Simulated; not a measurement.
The numbers below are computed, except where a source is named.
The copper ion Cu2+, 27 electrons, occupied as [Ar] 3d8.75 4s0.25 (fractional occupations, a model configuration). Level of theory: scalar-relativistic Kohn-Sham, PBE, spin-polarised, spherical densities, point nucleus; open shells are filled with parallel spins first (a radial shooting solver on a logarithmic mesh with Libxc functionals).

Unscreened Slater integrals over Kohn-Sham orbitals (hartree). They are taken over the spin-up orbitals. Empty in this configuration: 4p.

| integral | value |
|---|---|
| F0(4s,4s) | 0.39972 |
| F0(4s,3d) | 0.50266 |
| G2(4s,3d) | 0.060355 |
| F0(4s,3p) | 0.51318 |
| G1(4s,3p) | 0.032098 |
| F0(4s,3s) | 0.51516 |
| G0(4s,3s) | 0.023101 |
| F0(4s,4p) | 0.35938 |
| G1(4s,4p) | 0.23598 |
| F0(3d,3d) | 1.0312 |
| F2(3d,3d) | 0.47136 |
| F4(3d,3d) | 0.29215 |
| F0(3d,3p) | 1.1135 |
| F2(3d,3p) | 0.52164 |
| G1(3d,3p) | 0.64473 |
| G3(3d,3p) | 0.39014 |
| F0(3d,3s) | 1.1357 |
| G2(3d,3s) | 0.48818 |
| F0(3d,4p) | 0.42448 |
| F2(3d,4p) | 0.092618 |
| G1(3d,4p) | 0.040242 |
| G3(3d,4p) | 0.033295 |
| F0(3p,3p) | 1.2179 |
| F2(3p,3p) | 0.60763 |
| F0(3p,3s) | 1.2436 |
| G1(3p,3s) | 0.82247 |
| F0(3p,4p) | 0.43116 |
| F2(3p,4p) | 0.074955 |
| G0(3p,4p) | 0.018694 |
| G2(3p,4p) | 0.021241 |
| F0(3s,3s) | 1.2716 |
| F0(3s,4p) | 0.43242 |
| G1(3s,4p) | 0.021223 |
| F0(4p,4p) | 0.33048 |
| F2(4p,4p) | 0.17501 |

Derived for the open shells (J is the average intra-shell exchange parameter used in DFT+U). 3d: Racah B = F2/49 - 5 F4/441 = 0.006307 hartree, C = 35 F4/441 = 0.02319 hartree, C/B = 3.68, F4/F2 = 0.620, J = (F2 + F4)/14 = 0.05454 hartree.

Timing: the calculation behind this took 0.22 s (wall time) on one thread (processor not recorded).
